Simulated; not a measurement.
Dispersion coefficients C6 (hartree bohr^6) between ground-configuration atoms and ions, from the Casimir-Polder integral (3/pi) of alpha_A(iw) alpha_B(iw). Calculated with a radial shooting solver on a logarithmic mesh with Libxc functionals: scalar-relativistic Kohn-Sham, LB94 model potential, spin-unpolarised, spherical densities, finite nucleus; Fermi nuclear charge, rms radius of each element as measured or else 0.836 A^(1/3) + 0.57 fm. Response by self-consistent Sternheimer equations with the Hartree and adiabatic LDA kernel, the relativistic mass of each level held fixed and spin-orbit coupling left out. For heavy and open-shell atoms this level of theory can miss by tens of per cent.

| C6 | Es | He+ | Ru+ | Lu | Rf+ | Cl |
|---|---|---|---|---|---|---|
| Es | 1049 |  |  |  |  |  |
| He+ | 8.630 | 0.1303 |  |  |  |  |
| Ru+ | 273.9 | 3.210 | 88.30 |  |  |  |
| Lu | 1046 | 8.172 | 266.0 | 1047 |  |  |
| Rf+ | 598.3 | 5.921 | 174.8 | 588.9 | 363.1 |  |
| Cl | 289.5 | 3.159 | 90.56 | 282.8 | 182.5 | 94.54 |

Static polarisabilities (bohr^3): Es ([Rn] 5f11 7s2) 83.07, He+ (1s1) 0.3347, Ru+ ([Kr] 4d7) 13.95, Lu ([Xe] 4f14 5d1 6s2) 87.48, Rf+ ([Rn] 5f14 6d1 7s2) 36.46, Cl ([Ne] 3s2 3p5) 14.96. The combination rule 2 Ca Cb / ((alpha_b/alpha_a) Ca + (alpha_a/alpha_b) Cb) gives 581.4 for Rf+-Lu, against 588.9 from the integral.

Cost: 6 timed runs behind this needed 0.04 to 0.95 s of wall time each (median 0.56 s), on one thread (processor not recorded).
